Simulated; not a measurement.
The flerovium ion Fl0.5+, 113.5 electrons, occupied as [Rn] 5f14 6d10 7s(up 1, down 0.5) 7p2 (fractional occupations, a model configuration).

Method: scalar-relativistic Kohn-Sham, PBEsol, spin-polarised, spherical densities, point nucleus; open shells are filled with parallel spins first (spin-orbit coupling, left out, can overturn this in heavy ions); computed with a radial shooting solver on a logarithmic mesh with Libxc functionals.

Energy parts (hartree):
total: -49424.3950
kinetic: 68197.6412
electron-nucleus: -134320.2873
Hartree: 17396.6922
exchange-correlation: -698.4411

Orbitals (lengths in bohr, moments of r in powers of bohr):
orbital,occ.,eigenvalue (hartree),<r>,<r^2>
1s up,1,-7491.539,0.009357,0.0001292
1s down,1,-7491.538,0.009357,0.0001292
2s up,1,-1540.447,0.03943,0.001878
2s down,1,-1540.447,0.03943,0.001878
2p up,3,-1129.020,0.04060,0.002036
2p down,3,-1129.019,0.04060,0.002036
3s up,1,-414.4811,0.1035,0.01233
3s down,1,-414.4806,0.1035,0.01233
3p up,3,-305.3306,0.1145,0.01527
3p down,3,-305.3301,0.1145,0.01527
3d up,5,-244.0741,0.1060,0.01310
3d down,5,-244.0737,0.1060,0.01310
4s up,1,-119.6320,0.2209,0.05513
4s down,1,-119.6313,0.2209,0.05513
4p up,3,-84.47716,0.2512,0.07164
4p down,3,-84.47643,0.2512,0.07164
4d up,5,-61.19880,0.2596,0.07738
4d down,5,-61.19804,0.2596,0.07738
4f up,7,-39.91025,0.2459,0.06960
4f down,7,-39.90953,0.2459,0.06960
5s up,1,-31.80605,0.4346,0.2112
5s down,1,-31.80492,0.4346,0.2112
5p up,3,-20.07993,0.5084,0.2899
5p down,3,-20.07874,0.5084,0.2899
5d up,5,-11.54263,0.5721,0.3704
5d down,5,-11.54106,0.5721,0.3704
6s up,1,-6.23168,0.8771,0.8563
6s down,1,-6.22893,0.8771,0.8562
5f up,7,-3.77540,0.6729,0.5246
5f down,7,-3.77337,0.6728,0.5244
6p up,3,-3.01353,1.106,1.368
6p down,3,-3.00983,1.104,1.363
6d up,5,-0.79731,1.545,2.742
6d down,5,-0.78011,1.525,2.663
7s up,1,-0.75115,2.130,5.092
7s down,0.5,-0.70867,2.101,4.959
7p up,2,-0.26197,3.248,11.99
7p down,0,-0.20354,3.283,12.33

The highest occupied level is 7p up at -7.129 eV. The density falls to 0.001 e/bohr^3 at r = 4.65 bohr.

The calculation behind this needed 0.48 s on one thread (processor not recorded).
